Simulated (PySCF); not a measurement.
acetone (C3H6O), singlet, geometry from GFN2-xTB, with bond 9-4 at 1.8 times its length. Base run: PySCF with CASSCF(6,6)/6-31G*.

PySCF was given this input:
```python
from pyscf import gto, scf, mcscf
import numpy

mol = gto.M(
    atom='''
O    -0.00202356    0.00502782    1.40163302
C    -0.00028613    0.00071094    0.19819253
C    -0.00598572    1.26596943   -0.62421820
C     0.00777494   -1.27041500   -0.61510003
H     0.00018810    2.13672408    0.02569315
H    -0.00028442   -2.13648476    0.04102096
H    -0.89240581    1.29081337   -1.25420279
H     0.86770223    1.28962202   -1.27163889
H     1.60659821   -1.32325170   -1.74411057
H    -0.86404026   -1.29872071   -1.26485435
''',
    basis='6-31g*',
    verbose=4,
)

mf = scf.RHF(mol)
mf.kernel()
mc = mcscf.CASSCF(mf, 6, 6)
mc.fix_spin_(ss=0.0)
mc.kernel()
occ = numpy.linalg.eigvalsh(mc.fcisolver.make_rdm1(mc.ci, mc.ncas, mc.nelecas))[::-1]
ss = mc.fcisolver.spin_square(mc.ci, mc.ncas, mc.nelecas)[0]
print('natural occupations', occ.round(4), ' <S^2>', round(ss, 4))
```

The base run was repeated with changes; each row names its change, and settings that it needs were set with it.

```json
[
 {"change": "base", "ΔE vs base (mEh)": "0.000", "natural occupations": "1.98 1.94 1.81 0.20 0.06 0.02", "<S^2> of the state": "0.00", "core-seconds (rough)": "40"},
 {"change": "start = MP2 natural orbitals", "ΔE vs base (mEh)": "0.000", "natural occupations": "1.98 1.94 1.81 0.20 0.06 0.02", "<S^2> of the state": "0.00", "core-seconds (rough)": "20"},
 {"change": "active space = 8 electrons, 8 orbitals", "ΔE vs base (mEh)": "-36.274", "natural occupations": "1.98 1.98 1.95 1.81 0.20 0.05 0.02 0.02", "<S^2> of the state": "0.00", "core-seconds (rough)": "20"},
 {"change": "orbitals = fixed (CASCI)", "ΔE vs base (mEh)": "73.656", "natural occupations": "2.00 1.97 1.85 0.16 0.02 0.00", "<S^2> of the state": "0.00", "core-seconds (rough)": "1"},
 {"change": "active space = 2 electrons, 2 orbitals", "ΔE vs base (mEh)": "69.516", "natural occupations": "1.81 0.19", "<S^2> of the state": "0.00", "core-seconds (rough)": "5"},
 {"change": "orbitals = fixed (CASCI); correction = SC-NEVPT2", "ΔE vs base (mEh)": "-474.3", "natural occupations": "2.00 1.97 1.85 0.16 0.02 0.00", "<S^2> of the state": "0.00", "core-seconds (rough)": "2"},
 {"change": "correction = SC-NEVPT2", "ΔE vs base (mEh)": "-458.8", "natural occupations": "1.98 1.94 1.81 0.20 0.06 0.02", "<S^2> of the state": "0.00", "core-seconds (rough)": "30"},
 {"change": "active space = 2 electrons, 3 orbitals", "ΔE vs base (mEh)": "68.785", "natural occupations": "1.81 0.19 0.00", "<S^2> of the state": "0.00", "core-seconds (rough)": "8"},
 {"change": "active space = 10 electrons, 9 orbitals", "ΔE vs base (mEh)": "-39.447", "natural occupations": "2.00 1.98 1.98 1.95 1.81 0.20 0.05 0.02 0.02", "<S^2> of the state": "0.00", "core-seconds (rough)": "20"},
 {"change": "fix_spin_ = off", "ΔE vs base (mEh)": "0.000", "natural occupations": "1.98 1.94 1.81 0.20 0.06 0.02", "<S^2> of the state": "0.00", "core-seconds (rough)": "40"},
 {"change": "conv_tol = 1e-5", "ΔE vs base (mEh)": "0.000", "natural occupations": "1.98 1.94 1.81 0.20 0.06 0.02", "<S^2> of the state": "0.00", "core-seconds (rough)": "20"}
]
```

Active orbitals are taken around the Fermi level unless the row says otherwise; CASSCF can end in different local minima, and two programs can end on different orbitals. State-averaged rows give the lowest state.
